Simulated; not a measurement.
A set of 12 reactions (carbene extrusion), with CCSD(T)/CBS values in kJ/mol:

| reaction | ΔE |
| --- | --- |
| `[CH3][AlH][CH3]` → `[CH3][AlH2]` + `[CH2]` (triplet) | 479.5 |
| `[CH3][InH][CH2]F` → `[CH]F` + `[CH3][InH2]` | 366.8 |
| `C[SiH](S)CCl` → `[CH2]` (triplet) + `S[SiH2]CCl` | 485.2 |
| `CO[SiH2]CS` → `[CH2]` (triplet) + `CO[SiH2]S` | 363.3 |
| `C[O][Ga]([F])[SH]` → `[CH2]` (triplet) + `[OH][Ga]([F])[SH]` | 373.6 |
| `C[Si]1(Cl)CN1` → `[CH2]` (triplet) + `Cl[SiH]1CN1` | 486.5 |
| `CO[Si](O)([SiH3])Br` → `[CH2]` (triplet) + `O[Si](O)([SiH3])Br` | 382.1 |
| `CC(C)B(O)O` → `[CH2]` (triplet) + `CCB(O)O` | 432.5 |
| `CC(C)CCS` → `[CH2]` (triplet) + `CC(C)CS` | 434.3 |
| `[BH2][GeH]([CH3])[OH]` → `[CH2]` (triplet) + `[BH2][GeH2][OH]` | 471.3 |
| `[NH2][AlH][CH2][SiH3]` → `[CH2]` (triplet) + `[NH2][AlH][SiH3]` | 482.4 |
| `COBCS` → `[CH2]` (triplet) + `COBS` | 359.7 |

Calculated with an electronic-structure code (gas phase, PBE0-D4/def2-TZVP geometries, no zero-point term in ΔE). CCSD(T)/CBS adds triple-zeta CCSD(T) − MP2 to the extrapolated MP2 energy (def2 sets, frozen cores). This one scheme is used for every species. Functionals use def2-TZVPP. B3LYP here is the variant with VWN-RPA as its local correlation; programs differ in this. Triplets are unrestricted, without spin–orbit coupling. def2 core potentials past Kr. For Br, Ga, Ge, In outer-core shells are correlated without core-valence functions, which leaves a few kJ/mol of doubt a bond. Scalar relativity is left out up to krypton. One conformer a species, not always the lowest.

Question: Give the mean, mean absolute and largest difference (level minus CCSD(T)/CBS, kJ/mol) for: PBE-D4, r2SCAN-D4, B3LYP-D4, B2PLYP, B3LYP, HF/def2-TZVPP, MP2/def2-TZVPP, SCS-MP2/def2-TZVPP, CCSD/def2-TZVPP, CCSD(T)/def2-TZVPP, MP2/def2-QZVPP, HF/CBS(def2), MP2/CBS(def2), CCSD/CBS(def2). (An estimate is asked.)

Answer: Computed: 
```tsv
level	mean	mean absolute	largest
PBE-D4	5.7	6.9	15.0
r2SCAN-D4	-19.4	22.1	-25.0
B3LYP-D4	-6.7	6.7	-11.1
B2PLYP	-9.8	9.8	-12.9
B3LYP	-17.9	17.9	-23.5
HF/def2-TZVPP	-142.1	142.1	-156.5
MP2/def2-TZVPP	3.7	4.4	20.8
SCS-MP2/def2-TZVPP	1.9	2.2	6.0
CCSD/def2-TZVPP	-22.1	22.1	-25.1
CCSD(T)/def2-TZVPP	-11.2	11.2	-13.7
MP2/def2-QZVPP	10.2	10.2	26.0
HF/CBS(def2)	-141.9	141.9	-156.7
MP2/CBS(def2)	14.9	14.9	29.9
CCSD/CBS(def2)	-10.9	10.9	-12.2
```

The largest T1 diagnostic in the set is 0.018, for `[CH]F` (customary mark 0.02).

CCSD(T)/CBS is a level of theory with its own doubt, and the functionals carry their triple-zeta basis error, so these figures describe this set and don't rank the functionals.

Wall-clock times of runs on species here (3 to 18 atoms): PBE-D4/def2-TZVPP single point (26 runs), 0.5 to 24 s each on 2 to 4 threads, plus one NVIDIA H100 GPU for 4 of the runs; r2SCAN-D4/def2-TZVPP single point (26 runs), 0.91 to 19 s each on 2 to 4 threads, plus one NVIDIA H100 GPU for 4 of the runs; MP2/def2-QZVPP single point (21 runs), 3.5 to 38 s each on 2 to 4 threads, plus one NVIDIA H100 GPU for 5 of the runs; PBE0-D4/def2-TZVP vibrational analysis (17 runs), 1.9 s to 4.5 min each on 2 to 4 threads, plus one NVIDIA H100 GPU for 2 of the runs. They ran on various AMD EPYC, Arm Neoverse and Intel Xeon processors (where recorded). Some hosts and some GPUs were shared with other jobs. The program was a development build.
